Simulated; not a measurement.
## Molecular dynamics of F$_{3}$H$_{4}$NSSi

The input (input.yaml):

```yaml
crystal:
  periodic: [false, false, false]
  atoms:
    - { symbol: Si, position_ang: [-0.1031, -1.0155, -0.105] }
    - { symbol: S, position_ang: [0.7228, 0.3381, 1.8557] }
    - { symbol: F, position_ang: [0.8509, -1.0823, -1.3805] }
    - { symbol: F, position_ang: [0.3537, -2.384, 0.5824] }
    - { symbol: F, position_ang: [-1.6413, -1.3701, -0.3012] }
    - { symbol: H, position_ang: [-0.0274, 1.3788, 0.6009] }
    - { symbol: "N", position_ang: [-0.5415, 1.0073, -0.5749] }
    - { symbol: H, position_ang: [1.9319, 0.4838, 1.3223] }
    - { symbol: H, position_ang: [-0.0244, 1.4035, -1.3478] }
    - { symbol: H, position_ang: [-1.5216, 1.2403, -0.6518] }
magnetization:
  spin_polarized: true
basis:
  gaussian: { orbitals: STO-3G }
hamiltonian:
  xc: cam_b3lyp
  dispersion: d4
md:
  timestep: 0.5
  n_steps: 150
  ensemble: nve
  temperature: 1000.0
  initial_velocities: maxwell_boltzmann
  seed: 151448
```

Launched with:

```bash
$ dft run input.yaml --threads 1 --pin off --max-ram 2048MiB --backend cpu --events-out ev --progress --plain --runs-dir out
```

It starts from a rough guess of a transition structure, not a stationary point.

Output, in part (step lines, the closing report, with atoms numbered from 0):

```
md step     0: t =     0.00 fs  T =  1000.0 K  F+E_penalty+E_count = -28064.53964158 eV  E_kin = 1.034080 eV  conserved = -28063.50556159 eV  (24 SCF iters)
[... lines left out ...]
Total energy: -28064.77637799 eV, -1031.3615089025 hartree
Atom 0 at     0.058371    -1.230584     0.027823 Å, force     0.065423     2.110896     2.930693 eV/Å
Atom 1 at     0.880490     0.205337     1.496902 Å, force     0.204305     0.045064    -2.147970 eV/Å
Atom 2 at     0.982868    -0.739128    -1.205594 Å, force     0.076074    -0.989905    -0.866108 eV/Å
Atom 3 at     0.160330    -2.604369     0.955965 Å, force     0.090768     0.211844    -1.346192 eV/Å
Atom 4 at    -1.502464    -1.187506    -0.435244 Å, force     0.393273    -0.475585    -0.021794 eV/Å
Atom 5 at    -0.723097     2.206481    -0.350938 Å, force     1.873101     4.076523     1.385204 eV/Å
Atom 6 at    -1.061064     1.319171    -0.582862 Å, force    -2.017460    -3.527935    -2.636447 eV/Å
Atom 7 at     0.335122    -0.393605     2.506912 Å, force    -0.825605    -0.977427     1.724181 eV/Å
Atom 8 at    -0.904676     1.319331    -1.642832 Å, force     0.135438    -0.182057     0.662355 eV/Å
Atom 9 at    -2.102886     1.499761    -0.578840 Å, force     0.004684    -0.291418     0.316079 eV/Å
Dipole moment:    -0.311552     0.163380    -0.344084 e Å
```

The steps, from the saved trajectory:

```csv
time (fs),T (K),potential energy less start (eV),conserved less start (meV/atom)
0,1000,0.000,0.00
2.5,1033,-0.036,-0.13
5,992,0.006,-0.28
7.5,906,0.095,-0.23
10,1065,-0.072,-0.47
12.5,687,0.325,0.08
15,834,0.171,-0.13
17.5,846,0.157,-0.25
20,1078,-0.090,-0.88
22.5,803,0.204,0.06
25,949,0.051,-0.12
27.5,1217,-0.230,-0.64
30,1435,-0.459,-0.97
32.5,1185,-0.190,0.11
35,1376,-0.391,-0.21
37.5,1290,-0.303,-0.29
40,1729,-0.768,-1.44
42.5,1048,-0.046,0.41
45,1559,-0.584,-0.60
47.5,1075,-0.069,0.89
50,1692,-0.725,-1.02
52.5,1039,-0.037,0.36
55,1604,-0.636,-1.09
57.5,961,0.047,0.73
60,1221,-0.231,-0.32
62.5,942,0.061,0.17
65,1438,-0.465,-1.20
67.5,1193,-0.205,-0.60
70,1004,-0.005,-0.07
72.5,965,0.037,0.07
75,1220,-0.237,-0.90
```

All steps were run. The conserved energy stayed within 1.6 meV per atom of its start (net change -0.9 meV per atom), so the integration is sound. A run of 0.075 ps of so small a system gives no equilibrium averages. The orbitals were unrestricted but ended closed-shell. Limits of this set-up: minimal basis.

The planned step would form Si1–N7, S2–H6 and break Si1–S2, H6–N7. These pairs go: Si1–N7 2.12 → 2.85 Å, S2–H6 1.79 → 3.16 Å, Si1–S2 2.52 → 2.21 Å, H6–N7 1.34 → 0.98 Å. In the last frame they stand as before the step (other bonds may differ from the relaxed reactants and products). It ends as F3HSSi + H3N. Pairs count as bonded within 1.25 times the sum of covalent radii (0.12 Å more for H–H).

Last frame:

```xyz
10
Properties=species:S:1:pos:R:3
Si 0.058 -1.231 0.028
S 0.880 0.205 1.497
F 0.983 -0.739 -1.206
F 0.160 -2.604 0.956
F -1.502 -1.188 -0.435
H -0.723 2.207 -0.351
N -1.061 1.319 -0.583
H 0.335 -0.394 2.507
H -0.905 1.319 -1.643
H -2.103 1.500 -0.579
```

Run time: 13 min on 1 thread of Arm Neoverse V1 (shared host), peak memory 0.19 GiB.
